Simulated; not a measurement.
The numbers below are computed, except where a source is named.
Correlation energies from several functionals, in hartree. Species: Rf2+ [Rn] 5f14 7s2; Pb3+ [Xe] 4f14 5d10 6s1; F7+ [He]; C2+ [He] 2s2. Level of theory: non-relativistic Kohn-Sham, PBE, spin-polarised, spherical densities, point nucleus (a radial shooting solver on a logarithmic mesh with Libxc functionals). Every spin shell is full or empty, so the densities are truly spherical. Functionals are evaluated on that one density, not self-consistently.

\begin{tabular}{lrrrr}
functional & Rf2+ & Pb3+ & F7+ & C2+ \\ \hline
PW92 & -11.119 & -8.4093 & -0.19582 & -0.27400 \\
VWN5 & -11.163 & -8.4437 & -0.19681 & -0.27516 \\
PZ & -11.135 & -8.4161 & -0.19559 & -0.27374 \\
Wigner & -5.5505 & -4.2861 & -0.10897 & -0.19954 \\
Chachiyo & -11.010 & -8.3196 & -0.19317 & -0.26815 \\
PBEsol & -7.4487 & -5.5344 & -0.061545 & -0.11808 \\
PW91 & -7.1599 & -5.3119 & -0.060557 & -0.10874 \\
AM05 & -10.537 & -7.9326 & -0.17069 & -0.24033 \\
OP (B88) & -5.6234 & -4.2827 & -0.075772 & -0.12166 \\
TPSS & -6.6905 & -4.9465 & -0.048561 & -0.097704 \\
SCAN & -6.7678 & -4.9670 & -0.043818 & -0.096257 \\
r2SCAN & -6.7707 & -4.9813 & -0.043818 & -0.096550 \\
Tao-Mo & -6.5757 & -4.8420 & -0.033062 & -0.074511 \\
\end{tabular}

Cost: 4 timed runs behind this needed 0.06 to 0.34 s of wall time each, on one thread (processor not recorded).
